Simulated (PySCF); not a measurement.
**`InChI=1S/C6H9FO2/c1-3-4-5(8)9-6(4,2)7/h4H,3H2,1-2H3/t4-,6-/m0/s1`**

Molfile (atoms numbered from 1):
```
C6H9FO2
     RDKit          3D

 18 18  0  0  0  0  0  0  0  0999 V2000
    2.3319   -0.6347   -0.3063 C   0  0  0  0  0  0  0  0  0  0  0  0
    0.8661   -0.7549    0.0950 C   0  0  0  0  0  0  0  0  0  0  0  0
    0.2124    0.6207    0.1094 C   0  0  1  0  0  0  0  0  0  0  0  0
   -0.1283    1.2382   -1.2378 C   0  0  0  0  0  0  0  0  0  0  0  0
    0.4460    1.4964   -2.2408 O   0  0  0  0  0  0  0  0  0  0  0  0
   -1.4575    1.3769   -0.9500 O   0  0  0  0  0  0  0  0  0  0  0  0
   -1.3101    0.7643    0.3341 C   0  0  1  0  0  0  0  0  0  0  0  0
   -2.1800   -0.4537    0.5310 C   0  0  0  0  0  0  0  0  0  0  0  0
   -1.5979    1.6860    1.3057 F   0  0  0  0  0  0  0  0  0  0  0  0
    2.7912   -1.6183   -0.3547 H   0  0  0  0  0  0  0  0  0  0  0  0
    2.4149   -0.1629   -1.2817 H   0  0  0  0  0  0  0  0  0  0  0  0
    2.8788   -0.0334    0.4159 H   0  0  0  0  0  0  0  0  0  0  0  0
    0.3491   -1.4035   -0.6150 H   0  0  0  0  0  0  0  0  0  0  0  0
    0.7830   -1.2012    1.0885 H   0  0  0  0  0  0  0  0  0  0  0  0
    0.7748    1.3059    0.7476 H   0  0  0  0  0  0  0  0  0  0  0  0
   -3.2213   -0.1406    0.5460 H   0  0  0  0  0  0  0  0  0  0  0  0
   -2.0294   -1.1546   -0.2839 H   0  0  0  0  0  0  0  0  0  0  0  0
   -1.9325   -0.9242    1.4788 H   0  0  0  0  0  0  0  0  0  0  0  0
  1  2  1  0
  2  3  1  0
  3  4  1  0
  4  5  2  0
  4  6  1  0
  6  7  1  0
  7  8  1  0
  7  9  1  1
  7  3  1  0
  1 10  1  0
  1 11  1  0
  1 12  1  0
  2 13  1  0
  2 14  1  0
  3 15  1  1
  8 16  1  0
  8 17  1  0
  8 18  1  0
M  END
```

Method used: TDDFT wB97X-D/def2-SVPD circular dichroism and optical rotation, one conformer, gas phase (PySCF 2.14.0). Geometry: GFN2-xTB.

The molecule is flexible and this is one conformer; a measurement averages over conformers. States above about 10.2 eV (minus the energy of the highest occupied orbital) lie near or above the ionisation threshold and depend on the basis.

(1) Draw the ECD and absorption spectra from the lowest 16 states, each a Gaussian of half-width 0.25 eV at 1/e height.

Results:

(1) 
| E (eV) | λ (nm) | Δε (L mol⁻¹ cm⁻¹) | ε (L mol⁻¹ cm⁻¹) |
| --- | --- | --- | --- |
| 5.39 | 230 | -0.03 | 0.89 |
| 5.54 | 224 | -0.26 | 6.84 |
| 5.69 | 218 | -0.98 | 25.6 |
| 5.84 | 212 | -1.79 | 46.7 |
| 5.99 | 207 | -1.59 | 41.4 |
| 6.14 | 202 | -0.69 | 17.9 |
| 6.29 | 197 | -0.14 | 3.76 |
| 6.44 | 193 | -0.01 | 0.384 |
| 6.59 | 188 | 0.00 | 0 |
| 6.74 | 184 | 0.00 | 0 |
| 6.89 | 180 | 0.00 | 0 |
| 7.04 | 176 | 0.00 | 0 |
| 7.19 | 173 | 0.00 | 0 |
| 7.34 | 169 | 0.00 | 0.217 |
| 7.49 | 166 | +0.06 | 5.2 |
| 7.64 | 162 | +0.72 | 60.8 |
| 7.79 | 159 | +4.13 | 349 |
| 7.94 | 156 | +11.70 | 1010 |
| 8.09 | 153 | +17.58 | 1770 |
| 8.24 | 151 | +17.05 | 2950 |
| 8.39 | 148 | +12.54 | 5670 |
| 8.54 | 145 | +4.65 | 8050 |
| 8.69 | 143 | +1.03 | 6640 |
| 8.84 | 140 | +9.51 | 3490 |
| 8.99 | 138 | +24.69 | 2820 |
| 9.14 | 136 | +28.79 | 4410 |
| 9.29 | 134 | +12.91 | 5750 |
| 9.44 | 131 | -3.92 | 4890 |
| 9.59 | 129 | -10.86 | 2780 |
| 9.74 | 127 | -21.57 | 1880 |
| 9.89 | 125 | -30.06 | 2630 |
| 10.04 | 124 | -24.36 | 3990 |

Δε uses R in velocity form, ε uses f in length form. Only the states computed contribute, so the short-wavelength end is incomplete.

The PySCF run behind this (18 atoms in its input) took 2.6 min (wall time) on one thread of Intel Xeon Platinum 8259CL, with a peak memory of 1.1 GiB. The host was shared with other jobs.
